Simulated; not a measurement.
Two members of one family (Oligo(thiophene), silylethynyl ends), computed with an electronic-structure code in the gas phase. Binding counts from free atoms in the multiplicity of their measured ground term, without zero-point energy. Sets without diffuse functions give affinities that are too small. A dash marks a value that wasn't run or was left out as unsound. The structures are stationary points that may keep the symmetry of their start.

First: C[Si](C)(C)C#Cc1ccc(-c2ccc(-c3ccc(-c4ccc(C#C[Si](C)(C)C)s4)s3)s2)s1 (singlet, charge 0, PBE-D4/def2-SVP geometry).

```xyz
58

C    -9.436    0.365   -7.762
Si   -7.726    0.607   -8.531
C    -7.479   -0.584   -9.978
C    -7.507    2.397   -9.097
C    -6.442    0.232   -7.256
C    -5.580   -0.039   -6.409
C    -4.601   -0.355   -5.450
C    -3.908   -1.556   -5.263
C    -2.989   -1.512   -4.192
C    -2.956   -0.279   -3.532
C    -2.149    0.121   -2.408
C    -2.099    1.350   -1.745
C    -1.178    1.377   -0.673
C    -0.499    0.170   -0.490
C     0.501   -0.173    0.488
C     1.169   -1.385    0.681
C     2.094   -1.356    1.749
C     2.156   -0.121    2.400
C     2.971    0.283    3.518
C     3.030    1.527    4.155
C     3.948    1.571    5.226
C     4.616    0.359    5.436
C     5.587    0.042    6.403
C     6.441   -0.233    7.256
Si    7.713   -0.610    8.543
C     6.838   -0.903   10.194
C     8.659   -2.157    8.013
C     8.879    0.873    8.674
S     4.078   -0.843    4.271
S     1.041    1.013    1.662
S    -1.025   -1.010   -1.675
S    -4.088    0.838   -4.262
H    -9.584    1.043   -6.897
H    -9.568   -0.677   -7.406
H   -10.232    0.578   -8.506
H    -7.582   -1.638   -9.647
H    -8.234   -0.398  -10.769
H    -6.473   -0.463  -10.426
H    -7.624    3.101   -8.248
H    -6.502    2.556   -9.537
H    -8.265    2.657   -9.866
H    -4.081   -2.432   -5.902
H    -2.355   -2.359   -3.893
H    -2.723    2.205   -2.039
H    -1.004    2.257   -0.038
H     0.984   -2.269    0.055
H     2.711   -2.213    2.049
H     2.415    2.380    3.840
H     4.141    2.455    5.848
H     6.258   -0.010   10.500
H     6.135   -1.759   10.125
H     7.576   -1.127   10.992
H     9.164   -2.002    7.037
H     9.434   -2.415    8.765
H     7.978   -3.025    7.911
H     8.326    1.791    8.958
H     9.388    1.065    7.708
H     9.658    0.689    9.443
```

| level | HOMO (eV) | LUMO (eV) | gap (eV) | vertical IE (eV) | vertical EA (eV) | vertical triplet (eV) | binding per atom (eV) |
| --- | --- | --- | --- | --- | --- | --- | --- |
| PBE-D4/def2-SVP | -4.59 | -2.94 | 1.65 | 6.07 | 1.56 | 1.51 | 4.98 |
| r2SCAN-D4/def2-SVP | -4.78 | -3.01 | 1.77 | – | – | – | 4.83 |
| PBE0-D4/def2-SVP | -5.37 | -2.46 | 2.91 | 6.38 | 1.53 | 1.71 | 4.88 |

Second: C[Si](C)(C)C#Cc1ccc(-c2ccc(-c3ccc(-c4ccc(-c5ccc(-c6ccc(C#C[Si](C)(C)C)s6)s5)s4)s3)s2)s1 (singlet, charge 0, PBE-D4/def2-SVP geometry).

```xyz
72

C    15.047    4.511    2.389
Si   13.836    4.906    3.786
C    13.834    6.763    4.146
C    14.278    3.928    5.342
C    12.138    4.412    3.251
C    11.002    4.091    2.878
C     9.711    3.721    2.461
C     8.946    4.226    1.405
C     7.682    3.608    1.283
C     7.447    2.617    2.242
C     6.281    1.791    2.422
C     6.016    0.835    3.406
C     4.758    0.210    3.267
C     4.024    0.673    2.170
C     2.715    0.262    1.734
C     1.784   -0.528    2.416
C     0.594   -0.751    1.688
C     0.583   -0.139    0.430
C    -0.441   -0.153   -0.579
C    -0.431    0.411   -1.858
C    -1.620    0.186   -2.587
C    -2.572   -0.559   -1.885
C    -3.877   -0.980   -2.324
C    -4.409   -0.944   -3.617
C    -5.729   -1.439   -3.695
C    -6.243   -1.867   -2.468
C    -7.535   -2.428   -2.165
C    -8.064   -2.792   -0.922
C    -9.374   -3.312   -0.996
C    -9.881   -3.358   -2.299
C   -11.135   -3.810   -2.747
C   -12.237   -4.208   -3.151
Si  -13.884   -4.813   -3.729
C   -14.548   -6.025   -2.439
C   -13.654   -5.674   -5.397
C   -15.049   -3.335   -3.908
S    -8.692   -2.742   -3.439
S    -5.053   -1.634   -1.201
S    -1.961   -0.983   -0.297
S     2.088    0.721    0.163
S     4.926    1.910    1.315
S     8.828    2.456    3.305
H    16.080    4.802    2.673
H    15.045    3.427    2.157
H    14.778    5.058    1.463
H    13.122    7.009    4.960
H    13.539    7.341    3.247
H    14.845    7.102    4.457
H    13.558    4.134    6.160
H    14.269    2.838    5.143
H    15.293    4.205    5.699
H     9.315    5.026    0.750
H     6.940    3.874    0.516
H     6.733    0.598    4.205
H     4.388   -0.579    3.936
H     1.965   -0.917    3.426
H    -0.250   -1.347    2.061
H     0.428    0.976   -2.246
H    -1.797    0.569   -3.601
H    -3.837   -0.584   -4.483
H    -6.309   -1.493   -4.628
H    -7.502   -2.674    0.016
H    -9.961   -3.651   -0.132
H   -14.653   -5.533   -1.450
H   -13.866   -6.892   -2.319
H   -15.545   -6.409   -2.741
H   -14.626   -6.058   -5.772
H   -13.244   -4.975   -6.152
H   -12.956   -6.531   -5.309
H   -16.052   -3.667   -4.249
H   -15.172   -2.807   -2.940
H   -14.657   -2.606   -4.646
```

**Question.** Estimate how these quantities change from the first to the second (second minus first).

**Answer.** 
```
             level  Δ HOMO (eV)  Δ LUMO (eV)  Δ gap (eV)  Δ vertical IE (eV)  Δ vertical EA (eV)  Δ vertical triplet (eV)  Δ binding per atom (eV)
   PBE-D4/def2-SVP         0.13        -0.08       -0.21               -0.34                0.30                    -0.17                     0.12
r2SCAN-D4/def2-SVP         0.14        -0.09       -0.23                   –                   –                        –                     0.11
  PBE0-D4/def2-SVP         0.17        -0.11       -0.27               -0.30                0.24                    -0.10                     0.11
```

Wall time of the runs with 58 to 72 atoms in the input: PBE-D4/def2-SVP single point (8 runs), 3.8 to 10 s each; r2SCAN-D4/def2-SVP single point (2 runs), 5.5 to 6 s each; PBE0-D4/def2-SVP single point (8 runs), 5.5 to 19 s each; PBE-D4/def2-SVP relaxation (2 runs), 21 to 22 s each. They ran on one NVIDIA H100 GPU, with 2 to 4 threads of AMD EPYC 7R13. Launch command of the longest: `dft run in.yaml --threads 2 --pin off --events-out ev --progress --plain --max-ram 20480MiB --backend cuda --devices 0, --max-vram 18GiB`. The times give a sense of scale, and aren't a controlled comparison. The hosts and some GPUs were shared, and the program was a development build.
